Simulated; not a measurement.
Results of a calculation; reference values are marked as such.
Am, 95 electrons, occupied as [Rn] 5f6 7s1 7p2 (not the ground configuration).

Level of theory: Dirac Kohn-Sham, PBE, spin-unpolarised, spherical densities, finite nucleus; open shells are shared between the two j in proportion to 2j + 1; Fermi nuclear charge, rms radius 5.9048 fm (a radial shooting solver on a logarithmic mesh with Libxc functionals).

Energy parts (eV):
| part | energy |
|---|---|
| total | -829831.96 |
| kinetic | 1032935.24 |
| electron-nucleus | -2156467.28 |
| Hartree | 307516.82 |
| exchange-correlation | -13816.73 |

Orbitals (lengths in bohr, moments of r in powers of bohr):
orbital      occ.  eigenvalue (eV)   <1/r>
1s1/2           2        -125085.4   129.8
2s1/2           2        -23656.89   33.07
2p1/2           2        -22866.23   33.07
2p3/2           4        -18372.19   23.65
3s1/2           2        -6039.002   11.99
3p1/2           2        -5672.172   11.91
3p3/2           4        -4627.994   9.417
3d3/2           4        -4042.688   9.321
3d5/2           6        -3834.663   8.834
4s1/2           2        -1572.689   5.146
4p1/2           2        -1404.403   5.040
4p3/2           4        -1127.762   4.184
4d3/2           4        -858.9380   4.007
4d5/2           6        -808.5854   3.836
4f5/2           6        -454.7888   3.581
4f7/2           8        -441.3042   3.517
5s1/2           2        -359.2727   2.307
5p1/2           2        -292.0882   2.196
5p3/2           4        -224.0235   1.875
5d3/2           4        -125.1026   1.655
5d5/2           6        -114.9329   1.590
5f5/2     2.57143         -10.4696   1.070
5f7/2     3.42857          -9.2098   1.040
6s1/2           2         -57.5835  0.9737
6p1/2           2         -37.7149  0.8658
6p3/2           4         -26.4912  0.7305
7s1/2           1          -6.5072  0.3448
7p1/2    0.666667          -3.1875  0.2690
7p3/2     1.33333          -2.2835  0.2300

The highest occupied level is 7p3/2 at -2.284 eV. The density falls to 0.001 e/bohr^3 at r = 5.80 bohr.

The calculation behind this took 0.23 s (wall time) on one thread (processor not recorded).
